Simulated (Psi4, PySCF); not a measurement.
The Psi4 input:
```
memory 2 GB

molecule {
-1 2
Zn   -0.35930238    0.19506218    0.98319154
C     1.78502850   -0.89349234    0.43956612
C     1.50710689   -2.04326871   -0.51812868
H     2.39056773   -1.27553541    1.27998039
H     2.42210181   -0.15663541   -0.07710398
H     0.92581332   -1.69676843   -1.37388009
H     0.93021212   -2.83105239   -0.02454080
H     2.42224247   -2.52202426   -0.92043499
C    -1.54664665    0.77263080   -1.09910601
C    -0.58453548    1.53442689   -1.99925380
H    -2.47886524    1.35702728   -1.00783381
H    -1.82989023   -0.16443712   -1.60656393
H     0.34314941    0.97508633   -2.12829590
H    -0.32719072    2.50400299   -1.56264791
H    -0.98478914    1.73669102   -3.01289071
}

set {
  basis 6-31g*
  reference uks
  scf_type pk
  puream true
  d_convergence 1e-8
  dft_radial_points 99
  dft_spherical_points 590
}

energy('b3lyp')
print_variables()
```

Question: Write the same job for PySCF.

Answer: This is not unique; one that fits is 
```python
from pyscf import gto, scf, dft

mol = gto.M(
    atom='''
Zn   -0.359302    0.195062    0.983192
C     1.785028   -0.893492    0.439566
C     1.507107   -2.043269   -0.518129
H     2.390568   -1.275535    1.279980
H     2.422102   -0.156635   -0.077104
H     0.925813   -1.696768   -1.373880
H     0.930212   -2.831052   -0.024541
H     2.422242   -2.522024   -0.920435
C    -1.546647    0.772631   -1.099106
C    -0.584535    1.534427   -1.999254
H    -2.478865    1.357027   -1.007834
H    -1.829890   -0.164437   -1.606564
H     0.343149    0.975086   -2.128296
H    -0.327191    2.504003   -1.562648
H    -0.984789    1.736691   -3.012891
''',
    basis='6-31g*',
    charge=-1,
    spin=1,
    verbose=4,
)

mf = dft.UKS(mol)
mf.xc = 'b3lyp'
mf.grids.atom_grid = (99, 590)
mf.grids.prune = None
mf.kernel()
```

Both were run: Psi4 gave -1937.475566 Eh and PySCF -1937.475569 Eh, 0.004 mEh apart.
